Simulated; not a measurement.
Excited configurations of Sg+: one electron is placed in a higher orbital outside [Rn] 5f14 6d3 7s1. The ground configuration is [Rn] 5f14 6d3 7s2. Method: non-relativistic Kohn-Sham, r2SCAN, spin-polarised, spherical densities, point nucleus; open shells are filled with parallel spins first (spin-orbit coupling, left out, can overturn this in heavy ions); meta-GGA in the generalised Kohn-Sham scheme; relativity is left out, which matters for an element this heavy; computed with a radial shooting solver on a logarithmic mesh with Libxc functionals. Excitation = E - E(ground); binding = E(ion) - E, where the ion is the core of charge +2; n* = 2/sqrt(2 binding) in atomic units, and the quantum defect is n - n*.

outer orbital  excitation (eV)  binding (eV)  quantum defect  <r> (bohr)
6f                       9.094         3.736           2.183       7.505
7p                       2.193        10.636           4.738       3.934
7d                       7.364         5.466           3.844       6.234
7f                      10.300         2.529           2.361       13.34

The Delta-SCF ionisation energy is 12.830 eV (NIST Atomic Spectra Database: 17.1 eV, semi-empirical). Self-interaction in the functional shifts the binding energies and quantum defects, so they are the method's values and not measured ones. Relativity is left out here, which matters for elements this heavy. Open shells are spherical and high-spin; term and fine-structure splittings are not resolved.

Run times: 6 timed runs behind this needed 0.27 to 0.36 s of wall time each (median 0.29 s), on one thread (processor not recorded).
